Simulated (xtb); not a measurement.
Someone meant to run GFN2-xTB in xtb on CH3S (SMILES C[S-]), charge -1, singlet, geometry from GFN2-xTB, atoms displaced at random by about 0.06 Å a coordinate.

Input for xtb:
```
$ xtb mol.xyz --gfn 2 --chrg -1 --uhf 0 --hess --json

# file mol.xyz
5

C      0.03288673     1.07158249     0.01517266
S     -0.06505697    -0.67541264     0.05134064
H     -1.07912346     1.49993408    -0.06468482
H      0.39276599     1.43097548     0.98599782
H      0.56869812     1.58739151    -0.90642955
```

Output, abridged:

```
   ID    Z sym.   atoms
    1    6 C      1
    2   16 S      2
    3    1 H      3-5

           -------------------------------------------------
          |                Calculation Setup                |
           -------------------------------------------------

           -------------------------------------------------
          |                 G F N 2 - x T B                 |
           -------------------------------------------------

          ...................................................
          :                      SETUP                      :
          :.................................................:
          :  # basis functions                  17          :
          :  # atomic orbitals                  16          :
          :  # shells                            8          :
          :  # electrons                        14          :
          :  max. iterations                   250          :
          :  Hamiltonian                  GFN2-xTB          :
          :  restarted?                      false          :
          :  GBSA solvation                  false          :
          :  PC potential                    false          :
          :  electronic temp.          300.0000000     K    :
          :  accuracy                    1.0000000          :
          :  -> integral cutoff          0.2500000E+02      :
          :  -> integral neglect         0.1000000E-07      :
          :  -> SCF convergence          0.1000000E-05 Eh   :
          :  -> wf. convergence          0.1000000E-03 e    :
          :  Broyden damping             0.4000000          :
          :  net charge                         -1          :
          :  unpaired electrons                  0          :
          ...................................................

 iter      E             dE          RMSdq      gap      omega  full diag
   1     -7.0037368 -0.700374E+01  0.804E+00    6.15       0.0  T
   2     -7.1271973 -0.123461E+00  0.570E+00    4.80       1.0  T
   3     -7.1359365 -0.873920E-02  0.258E+00    4.76       1.0  T
   4     -7.1365954 -0.658916E-03  0.623E-01    4.45       1.0  T
   5     -7.1365580  0.374143E-04  0.211E-01    4.45       1.0  T
   6     -7.1366332 -0.752522E-04  0.972E-02    4.44       1.0  T
   7     -7.1366453 -0.120779E-04  0.226E-02    4.45       2.0  T
   8     -7.1366458 -0.496173E-06  0.505E-03    4.45       8.9  T
   9     -7.1366459 -0.338819E-07  0.821E-04    4.45      54.5  T
[...]
         :: total energy              -7.093160701630 Eh    ::
[...]
          :  imag. cutoff                  -20.0000000 cm⁻¹ :
          :.................................................:

    mode    ω/cm⁻¹     T·S(HO)/kcal·mol⁻¹    T·S(FR)/kcal·mol⁻¹   T·S(vib)
   ------------------------------------------------------------------------
   ------------------------------------------------------------------------

   temp. (K)  partition function   enthalpy   heat capacity  entropy
                                   cal/mol     cal/K/mol   cal/K/mol   J/K/mol
 298.15  VIB   1.05                  121.666      1.847      0.502
         ROT  0.523E+04              888.752      2.981     19.995
         INT  0.548E+04             1010.418      4.828     20.497
         TR   0.313E+27             1481.254      4.968     37.457
         TOT                        2491.6721     9.7965    57.9541   242.4798

       T/K    H(0)-H(T)+PV         H(T)/Eh          T*S/Eh         G(T)/Eh
   ------------------------------------------------------------------------
    298.15    0.397073E-02    0.357031E-01    0.275358E-01    0.816723E-02
   ------------------------------------------------------------------------

         :::::::::::::::::::::::::::::::::::::::::::::::::::::
         ::                  THERMODYNAMIC                  ::
         :::::::::::::::::::::::::::::::::::::::::::::::::::::
         :: total free energy          -7.084993469656 Eh   ::
         ::.................................................::
         :: total energy               -7.093160701649 Eh   ::
         :: zero point energy           0.031732349069 Eh   ::
         :: G(RRHO) w/o ZPVE           -0.023565117075 Eh   ::
         :: G(RRHO) contrib.            0.008167231993 Eh   ::
         :::::::::::::::::::::::::::::::::::::::::::::::::::::

           -------------------------------------------------
          | TOTAL ENERGY               -7.093160701649 Eh   |
          | TOTAL ENTHALPY             -7.057457620303 Eh   |
          | TOTAL FREE ENERGY          -7.084993469656 Eh   |
          | GRADIENT NORM               0.075703222387 Eh/α |
          | HOMO-LUMO GAP               4.447085174720 eV   |
           -------------------------------------------------
########################################################################
[WARNING] Runtime exception occurred
-1- hessian_numhess: Hessian on incompletely optimized geometry!
########################################################################

normal termination of xtb
```

### Question
Find the mistake and give the fix.

### Answer
--hess was run on a geometry that wasn't optimised. The run ends without an error, but with the wrong result: -7.09316 Eh against -7.10326 Eh for the correct input (6.34 kcal/mol). Signs: gap 4.45 eV in place of 4.30 eV; gradient norm 0.076 Eh/bohr in place of 0.000 Eh/bohr. Mend: use --ohess.
```diff
-$ xtb mol.xyz --gfn 2 --chrg -1 --uhf 0 --hess --json
+$ xtb mol.xyz --gfn 2 --chrg -1 --uhf 0 --ohess --json
```
